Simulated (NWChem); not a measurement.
|  | SMILES | formula | geometry optimised at |
|---|---|---|---|
| A | F[Te]F | TeF2 | PBE0/def2-SVP |
| B | [Se](F)F | SeF2 | PBE0/def2-SVP |
| C | [F][Be][F] | BeF2 | PBE0/def2-SVP |
| D | [Cd]([Cl])[O]C | CH3CdClO | PBE0/def2-SVP |

**Question.** Rank by vertical ionisation energy (ΔSCF), lowest first, as NWChem gives it at PBE/def2-SVP; def2 core potentials past Kr. Flexible species stand in one conformer each, which need not be the lowest.

**Answer.** A (8.91 eV), D (9.14 eV), B (9.55 eV), C (14.14 eV)
